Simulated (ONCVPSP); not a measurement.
## U: what ONCVPSP 4.0.1 does with a changed input

Command:

```bash
oncvpspr.x < U.dat > U.out
```

Input:

```
# ATOM AND REFERENCE CONFIGURATION
# atsym  z   nc   nv     iexc    psfile
  U 92.00   13    5  -116133      upf
#
#   n    l    f
    1    0    2.00
    2    0    2.00
    2    1    6.00
    3    0    2.00
    3    1    6.00
    3    2   10.00
    4    0    2.00
    4    1    6.00
    4    2   10.00
    4    3   14.00
    5    0    2.00
    5    1    6.00
    5    2   10.00
    5    3    3.00
    6    0    2.00
    6    1    6.00
    6    2    1.00
    7    0    1.00
#
# PSEUDOPOTENTIAL AND OPTIMIZATION
# lmax
    3
#
#   l,   rc,      ep,       ncon, nbas, qcut
    0    2.40    0.00    4    8    6.20
    1    1.85    0.00    4    7    3.80
    2    2.90    0.00    6    8    3.30
    3    1.85    0.00    4    9   10.90
#
# LOCAL POTENTIAL
# lloc, lpopt,  rc(5),   dvloc0
    3    5    1.85    0.00
#
# VANDERBILT-KLEINMAN-BYLANDER PROJECTORs
# l, nproj, debl
    0    2    2.00
    1    2    2.90
    2    1    1.90
    3    0    3.70
#
# MODEL CORE CHARGE
# icmod, fcfact, rcfact
    2    0.40    0.95
#
# LOG DERIVATIVE ANALYSIS
# epsh1, epsh2, depsh
   -3.00    5.00    0.02
#
# OUTPUT GRID
# rlmax, drl
    6.00    0.01
#
# TEST CONFIGURATIONS
# ncnf
    4
# nvcnf
#   n    l    f
    5
    5    3    3.00
    6    0    2.00
    6    1    6.00
    6    2    1.00
    7    0    2.00
#
    5
    5    3    3.00
    6    0    2.00
    6    1    6.00
    6    2    1.00
    7    0    0.00
#
    5
    5    3    3.00
    6    0    2.00
    6    1    6.00
    6    2    0.00
    7    0    0.00
#
    5
    5    3    3.00
    6    0    2.00
    6    1    6.00
    6    2    0.00
    7    0    2.00
#
```

This is an input that runs to its end, with one change: ncon of l = 2 set to 6. The unchanged file is no sound one. Note: ghosts flagged at negative energy: s at -174.6 eV, d5/2 at -5.0 eV; GHOST(+) flagged for d3/2 at 3.8 eV, p3/2 at 35.7 eV, p1/2 at 99.4 eV. A true bound ghost makes a file unfit for plane-wave use. The potential misses its own reference levels by up to 0.5 eV.

**Question.** How does the run end?

**Answer.** The program refuses the input: "test_data: must have 3 <= ncon <= 5, l= 2".

```
ONCVPSP  (Optimized Norm-Conservinng Vanderbilt PSeudopotential)
relativistic version 4.0.1

test_data: must have 3 <= ncon <= 5, l=   2
ERROR: test_data found   1 ERROR; stopping
```
